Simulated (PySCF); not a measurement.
The second ionisation energy along the 6p block

All values are computed (PySCF 2.14, energy differences of UHF-based or UKS calculations, no spin-orbit coupling). Values in eV. The last column holds reference values (NIST; (s) semi-empirical, (t) theoretical, else measured). Unmarked ones compare directly (S terms, centres of terms, or small fine structure); those marked * lie between the lowest fine-structure levels and include a spin-orbit shift.

```json
{"element": "Tl (aug-cc-pVQZ-PP with ECP60MDF, ECP)", "configurations": "[Xe] 4f14 5d10 6s2 → [Xe] 4f14 5d10 6s1", "PBE": "20.506", "PBE0": "20.189", "r2SCAN": "20.321", "MP2 (valence)": "18.937", "SCS-MP2 (valence)": "19.052", "CCSD (valence)": "19.123", "reference": "20.428"}
{"element": "Pb (aug-cc-pVQZ-PP with ECP60MDF, ECP)", "configurations": "[Xe] 4f14 5d10 6s2 6p1 → [Xe] 4f14 5d10 6s2", "PBE": "13.709", "PBE0": "13.737", "r2SCAN": "13.810", "MP2 (valence)": "13.422", "SCS-MP2 (valence)": "13.411", "CCSD (valence)": "13.466", "reference": "13.869"}
{"element": "Bi (aug-cc-pVQZ-PP with ECP60MDF, ECP)", "configurations": "[Xe] 4f14 5d10 6s2 6p2 → [Xe] 4f14 5d10 6s2 6p1", "PBE": "15.762", "PBE0": "15.822", "r2SCAN": "15.912", "MP2 (valence)": "15.612", "SCS-MP2 (valence)": "15.553", "CCSD (valence)": "15.643", "reference": "16.703 *"}
{"element": "At (aug-cc-pVQZ-PP with ECP60MDF, ECP)", "configurations": "[Xe] 4f14 5d10 6s2 6p4 → [Xe] 4f14 5d10 6s2 6p3", "PBE": "17.720", "PBE0": "17.721", "r2SCAN": "17.673", "MP2 (valence)": "17.374", "SCS-MP2 (valence)": "17.456", "CCSD (valence)": "17.502", "reference": "17.88 ± 0.02 (s) *"}
{"element": "Rn (aug-cc-pVQZ-PP with ECP60MDF, ECP)", "configurations": "[Xe] 4f14 5d10 6s2 6p5 → [Xe] 4f14 5d10 6s2 6p4", "PBE": "19.818", "PBE0": "19.857", "r2SCAN": "19.814", "MP2 (valence)": "19.643", "SCS-MP2 (valence)": "19.667", "CCSD (valence)": "19.693", "reference": "18.99 ± 0.06 (t) *"}
```

Question: Fill in the row of Po (aug-cc-pVQZ-PP with ECP60MDF, ECP) ([Xe] 4f14 5d10 6s2 6p3 → [Xe] 4f14 5d10 6s2 6p2).

Answer: PBE 17.830; PBE0 17.933; r2SCAN 18.068; MP2 (valence) 17.861; SCS-MP2 (valence) 17.747; CCSD (valence) 17.864; reference 19.3 ± 1.7 (s) * (eV).

For Bi, Po, At, Rn a determinant mixes LS terms or the coupling is close to jj, so these rows are model values.

"Valence" correlates the outer s and p shells and, in groups 3 to 12 and the f block, the outer d or f shell, open or full, or the next shell where the ion has no valence electron left; the wider scheme adds the next inner shell.
